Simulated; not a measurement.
Charge is removed step by step from the 6p3/2 level of Rn, starting from [Hg] 6p(1/2: 2, 3/2: 4). All-electron calculation, Dirac Kohn-Sham, PBE, spin-unpolarised, spherical densities, point nucleus. Program: a radial shooting solver on a logarithmic mesh with Libxc functionals.

removed (e)  E - E(0) (eV)  eigenvalue (eV)  E minus straight line (eV)
0                    0.000           -6.788                       0.000
0.1                  0.716           -7.541                      -0.353
0.2                  1.509           -8.305                      -0.630
0.3                  2.378           -9.079                      -0.830
0.4                  3.325           -9.862                      -0.952
0.5                  4.350          -10.654                      -0.995
0.6                  5.456          -11.456                      -0.959
0.7                  6.642          -12.266                      -0.842
0.8                  7.909          -13.084                      -0.644
0.9                  9.259          -13.910                      -0.364
1                   10.692          -14.745                       0.000

Removing the whole electron costs 10.692 eV by Delta-SCF, against 6.788 eV from minus the eigenvalue at the starting occupation. Slater's transition state (half an electron removed) gives 10.654 eV. Integrating minus the eigenvalue over the occupation (Janak's theorem) gives 10.692 eV. The mean slope of the eigenvalue, de/dn, is 7.96 eV per electron. Ionisation energy of Rn in the NIST Atomic Spectra Database: 10.749 eV (measured).

Beside tabulated values, note that spin-unpolarised runs miss the spin-polarisation part of the exchange energy of open shells.

Timing: 11 timed runs behind this took 0.24 to 0.25 s of wall time each (median 0.24 s), on one thread (processor not recorded).
